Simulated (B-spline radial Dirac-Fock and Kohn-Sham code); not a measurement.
Level of theory: multi-electron Dirac-Fock with separately optimised hole states, Breit and Lamb-shift corrections added in first order; a radial atomic solver. Free neutral atoms.

Task: Order these X-ray lines by photon energy, lowest first.
A. Sm Lγ4
B. Am Lη
C. Po Lγ3
D. Os Lℓ
E. Ta Lβ7
F. W Lβ2

Result: A (7719.6 eV), D (7814.7 eV), E (9804.3 eV), F (9958.2 eV), C (16213.3 eV), B (16810.4 eV).

Values without a named source are computed, but for edge energies of neutral atoms, which are taken from tables.
